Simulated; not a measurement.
The numbers below are computed, except where a source is named.
At81+, 4 electrons, occupied as [He] 2s2. Code: a radial shooting solver on a logarithmic mesh with Libxc functionals. Model: Dirac Kohn-Sham, PBE, spin-unpolarised, spherical densities, point nucleus.

Normalised radial functions P(r) = r R(r) (large component), r in bohr:

```
   r/bohr * 1s1/2, o 2s1/2 (the largest magnitude, 6.74, reaches the edge; | marks zero, & curves that meet)
0.0005925                             |  o   *
0.0006522                             |  o   *
0.0007122                             |  o   *
 0.000784                             |  o    *
 0.000863                             |   o    *
0.0009424                             |   o    *
 0.001037                             |   o     *
 0.001142                             |   o     *
 0.001247                             |    o     *
 0.001373                             |    o      *
 0.001511                             |    o       *
  0.00165                             |    o       *
 0.001816                             |     o       *
 0.001999                             |     o        *
 0.002183                             |     o         *
 0.002403                             |      o         *
 0.002645                             |      o          *
 0.002888                             |      o           *
 0.003179                             |       o           *
   0.0035                             |       o            *
 0.003821                             |       o            *
 0.004207                             |        o            *
  0.00463                             |        o             *
 0.005056                             |        o              *
 0.005566                             |        o               *
 0.006127                             |        o               *
  0.00669                             |        o                *
 0.007364                             |        o                 *
 0.008106                             |        o                 *
 0.008852                             |       o                  *
 0.009744                             |       o                  *
  0.01073                             |      o                   *
  0.01171                             |      o                  *
  0.01289                             |     o                   *
  0.01419                             |    o                   *
   0.0155                             |  o                    *
  0.01706                             | o                    *
  0.01878                             o                    *
   0.0205                           o |                   *
  0.02257                         o   |                 *
  0.02484                       o     |               *
  0.02713                      o      |             *
  0.02986                    o        |           *
  0.03287                  o          |         *
   0.0359                o            |       *
  0.03951               o             |      *
  0.04349             o               |    *
   0.0475             o               |   *
  0.05228            o                |  *
  0.05755             o               | *
  0.06284             o               |*
  0.06917              o              |*
  0.07614                o            |*
  0.08315                 o           *
  0.09153                   o         *
   0.1007                     o       *
     0.11                       o     *
   0.1211                        o    *
   0.1333                          o  *
   0.1456                           o *
   0.1602                            o*
   0.1764                            o*
   0.1926                            o*
    0.212                             &
```

1s1/2: eigenvalue -106701 eV, 0 radial nodes, <r> = 0.0152 bohr, 90 % of the charge inside 0.0280 bohr. 2s1/2: eigenvalue -26664 eV, 1 radial node at r = 0.0189 bohr, <r> = 0.0611 bohr, 90 % of the charge inside 0.0957 bohr.

Time and hardware: the run behind this needed 0.03 s of wall time on one thread (processor not recorded).
